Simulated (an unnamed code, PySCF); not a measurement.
B(H)(Cl)2(MeCN) (C2H4BCl2N), SMILES CC#N.ClBCl (of its parts, which are bonded in the computed structure), neutral, multiplicity 1. Atoms are numbered in the order given.

```xyz
10

B      0.5297    -0.8869    -0.0104
H      1.4821    -1.2561    -0.6574
Cl     0.8952    -0.7523     1.7954
Cl    -1.0185    -1.8085    -0.4183
C     -0.2599     3.0397    -1.2013
C      0.0291     1.6757    -0.8003
N      0.2513     0.5954    -0.4769
H     -1.2841     3.0981    -1.5998
H      0.4506     3.3606    -1.9778
H     -0.1718     3.7069    -0.3304
```

Coordinates come from a B3LYP-D3(BJ)/def2-SVP optimisation. The structure was generated by enumeration; whether it is a known compound was not checked.

Two levels are set side by side: PBE-D3(BJ)/def2-SVP (unnamed code) and B3LYP-D3(BJ)/def2-SVP (unnamed code). Each level has its own optimised geometry; the coordinates shown are those of the second. Frequencies come from the Hessian of PySCF at each geometry. Differences are taken from unrounded values.

```json
[
 {"quantity": "mean bond length (Å)", "B3LYP-D3(BJ)": "1.376", "PBE-D3(BJ)": "1.380", "PBE-D3(BJ) minus B3LYP-D3(BJ)": "0.004"},
 {"quantity": "bond B1–Cl3 (Å)", "B3LYP-D3(BJ)": "1.847", "PBE-D3(BJ)": "1.848", "PBE-D3(BJ) minus B3LYP-D3(BJ)": "0.000"},
 {"quantity": "bond B1–Cl4 (Å)", "B3LYP-D3(BJ)": "1.847", "PBE-D3(BJ)": "1.848", "PBE-D3(BJ) minus B3LYP-D3(BJ)": "0.000"},
 {"quantity": "bond B1–N7 (Å)", "B3LYP-D3(BJ)": "1.579", "PBE-D3(BJ)": "1.564", "PBE-D3(BJ) minus B3LYP-D3(BJ)": "-0.015"},
 {"quantity": "bond C5–C6 (Å)", "B3LYP-D3(BJ)": "1.451", "PBE-D3(BJ)": "1.447", "PBE-D3(BJ) minus B3LYP-D3(BJ)": "-0.004"},
 {"quantity": "bond C6–N7 (Å)", "B3LYP-D3(BJ)": "1.149", "PBE-D3(BJ)": "1.163", "PBE-D3(BJ) minus B3LYP-D3(BJ)": "0.013"},
 {"quantity": "bond B1–H2 (Å)", "B3LYP-D3(BJ)": "1.209", "PBE-D3(BJ)": "1.223", "PBE-D3(BJ) minus B3LYP-D3(BJ)": "0.014"},
 {"quantity": "bond C5–H8 (Å)", "B3LYP-D3(BJ)": "1.101", "PBE-D3(BJ)": "1.109", "PBE-D3(BJ) minus B3LYP-D3(BJ)": "0.008"},
 {"quantity": "bond C5–H9 (Å)", "B3LYP-D3(BJ)": "1.100", "PBE-D3(BJ)": "1.108", "PBE-D3(BJ) minus B3LYP-D3(BJ)": "0.008"},
 {"quantity": "bond C5–H10 (Å)", "B3LYP-D3(BJ)": "1.101", "PBE-D3(BJ)": "1.109", "PBE-D3(BJ) minus B3LYP-D3(BJ)": "0.008"},
 {"quantity": "highest harmonic wavenumber (cm⁻¹)", "B3LYP-D3(BJ)": "3146", "PBE-D3(BJ)": "3085", "PBE-D3(BJ) minus B3LYP-D3(BJ)": "-62"},
 {"quantity": "mean harmonic wavenumber (cm⁻¹)", "B3LYP-D3(BJ)": "1155", "PBE-D3(BJ)": "1123", "PBE-D3(BJ) minus B3LYP-D3(BJ)": "-32"},
 {"quantity": "zero-point energy (kcal/mol)", "B3LYP-D3(BJ)": "39.63", "PBE-D3(BJ)": "38.52", "PBE-D3(BJ) minus B3LYP-D3(BJ)": "-1.10"}
]
```
